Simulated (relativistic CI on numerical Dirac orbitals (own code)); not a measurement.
## Electric-dipole transitions in Lr36+

Method of calculation: Dirac-Coulomb-Breit CI, separate exchange-only KLI orbitals for each configuration, model QED, unscaled Slater integrals (own radial code, finite nucleus).

CI space (outside the closed core [Kr] 4d10): 4f14 5s2 5p5, 4f14 5s 5p6, 4f14 5s2 5p4 5d, 4f14 5s2 5p4 5f, 4f14 5s 5p5 5d, 4f14 5s2 5p4 5g, 4f14 5s 5p5 5f, 4f13 5s2 5p6, 4f14 5p6 5d, 4f14 5s2 5p3 5d 5f, 4f14 5s2 5p4 6s, 4f14 5s 5p5 5g, 4f14 5s 5p4 5d2, 4f14 5s2 5p4 6p, 4f14 5p6 5f, 4f14 5p6 6s, 4f14 5s2 5p3 5f 6s, 4f14 5s 5p4 5d 6s, 4f13 5s2 5p5 5d, 4f14 5s 5p5 6s, 4f14 5s2 5p4 6d, 4f14 5p6 5g, 4f14 5s2 5p3 5f 5g, 4f14 5s 5p4 5d 5g, 4f14 5p5 5d2, 4f14 5p4 5d3, 4f14 5p4 5d2 5f, 4f14 5p4 5d2 5g, 4f14 5s2 5p3 5d 6s, 4f14 5s2 5p2 5d2 6s, 4f14 5s2 5p2 5d 5f 6s, 4f14 5s 5p3 5d2 6s, 4f14 5s2 5p2 5d 5g 6s, 4f14 5s 5p3 5d 5f 6s, 4f14 5s2 5p3 6s2, 4f14 5s2 5p2 5d 6s2, 4f14 5s2 5p2 5f 6s2, 4f14 5s 5p3 5d 6s2, 4f14 5s2 5p2 5g 6s2, 4f14 5s 5p3 5f 6s2. Double excitations out of closed p, d and f shells are left out; levels of such configurations are missing from the list, as are those of other unlisted configurations, and high levels can miss mixing partners. These lack a partner that the ground configuration has and come out too high: 4f13 5s2 5p6, 4f14 5s2 5p4 6s, 4f14 5s2 5p4 6p, 4f13 5s2 5p5 5d, 4f14 5s2 5p4 6d.

| λ vac (Å) | Lower | Upper | A (s⁻¹) | log gf | S velocity/length |
| --- | --- | --- | --- | --- | --- |
| 31.176 | 4f14 5s2 5p5 2P°_3/2 [1] | 4f14 5s2 5p4 6s 2P_3/2 [50] | 3.96e+12 | 0.36 | 0.97 |
| 42.113 | 4f14 5s2 5p5 2P°_3/2 [1] | 4f14 5s2 5p4 5d 2P_3/2 [21] | 4.02e+12 | 0.63 | 0.82 |
| 42.132 | 4f14 5s2 5p5 2P°_3/2 [1] | 4f14 5s2 5p4 5d 2S_1/2 [20] | 5.62e+12 | 0.48 | 0.85 |
| 42.167 | 4f14 5s2 5p5 2P°_3/2 [1] | 4f14 5s2 5p4 5d 2D_5/2 [19] | 4.20e+12 | 0.83 | 0.86 |
| 42.433 | 4f14 5s2 5p5 2P°_1/2 [7] | 4f14 5s2 5p4 5d 2D_3/2 [60] | 3.21e+12 | 0.54 | 0.85 |
| 48.314 | 4f14 5s2 5p4 5d 4F_9/2 [9] | 4f14 5s 5p5 5d 2F°_7/2 [56] | 1.53e+12 | 0.63 | 1.06 |
| 48.430 | 4f14 5s2 5p4 5d 2F_7/2 [5] | 4f14 5s 5p5 5d 2F°_5/2 [47] | 1.80e+12 | 0.58 | 1.06 |
| 50.254 | 4f14 5s2 5p4 5d 4D_5/2 [3] | 4f14 5s 5p5 5d 4D°_5/2 [44] | 1.05e+12 | 0.38 | 1.04 |
| 50.476 | 4f14 5s2 5p4 5d 2F_7/2 [5] | 4f14 5s 5p5 5d 4F°_7/2 [45] | 1.18e+12 | 0.56 | 1.11 |
| 51.406 | 4f14 5s2 5p4 5d 4F_9/2 [9] | 4f14 5s 5p5 5d 4F°_9/2 [51] | 1.07e+12 | 0.63 | 1.13 |
| 60.411 | 4f14 5s2 5p4 5d 2G_7/2 [18] | 4f14 5s2 5p4 5f 2H°_9/2 [96] | 1.10e+12 | 0.78 | 1.14 |
| 60.712 | 4f14 5s2 5p4 5d 2F_7/2 [5] | 4f14 5s2 5p4 5f 4G°_9/2 [34] | 1.07e+12 | 0.77 | 1.13 |
| 61.095 | 4f14 5s2 5p4 5d 4D_5/2 [3] | 4f14 5s2 5p4 5f 4F°_7/2 [32] | 6.47e+11 | 0.46 | 1.10 |
| 66.438 | 4f14 5s2 5p4 5f 4G°_9/2 [34] | 4f14 5s2 5p3 5d 5f 2H_11/2 [177] | 1.30e+12 | 1.01 | 0.75 |
| 66.607 | 4f14 5s2 5p4 5d 4F_9/2 [9] | 4f14 5s2 5p4 5f 4G°_11/2 [36] | 9.56e+11 | 0.88 | 1.13 |
| 66.768 | 4f14 5s2 5p4 5d 2F_7/2 [8] | 4f14 5s2 5p4 5f 2G°_9/2 [35] | 7.53e+11 | 0.70 | 1.11 |
| 68.770 | 4f14 5s2 5p4 5f 4G°_11/2 [36] | 4f14 5s2 5p3 5d 5f 2I_13/2 [174] | 1.32e+12 | 1.12 | 0.76 |
| 69.383 | 4f14 5s2 5p5 2P°_1/2 [7] | 4f14 5s2 5p4 5d 2D_3/2 [28] | 1.48e+12 | 0.63 | 0.78 |
| 69.973 | 4f14 5s2 5p5 2P°_3/2 [1] | 4f14 5s2 5p4 5d 2D_5/2 [13] | 1.29e+12 | 0.75 | 0.80 |
| 71.269 | 4f14 5s2 5p5 2P°_3/2 [1] | 4f14 5s2 5p4 5d 2P_3/2 [12] | 9.20e+11 | 0.45 | 0.72 |

Terms are leading LS components. Brackets give the number of a level in order of energy, since labels repeat. The list gives strong lines, with weight on those to low levels, among the lowest 400 of 8548 levels, so that lines to higher ones, which can be the strongest, are missing. Levels whose partners in the same complex of configurations lie outside the list can be far off, and so can their lines. Rates are taken at the computed energies, electric ones in the length gauge. A velocity-to-length ratio far from 1 marks an uncertain rate.

At this charge energies of transitions that change n are usually good to better than 1 %, and those within a shell (Δn = 0) to a few per cent.

From the table, what is the radiative lifetime of 4f14 5s2 5p4 6s 2P_3/2?

The listed rates from this level add up to about 3.96e+12 s⁻¹, 100 % of its decay; with all channels τ = 2.53e-13 s.

LS names give the leading component of a level, which can be under half, so a name can repeat, a term be missing and a line seem to break the LS rules.

Time and hardware: the run behind this needed 12 s (wall time) on one thread of Arm Neoverse V1. The host was shared with other jobs, which can slow a run.
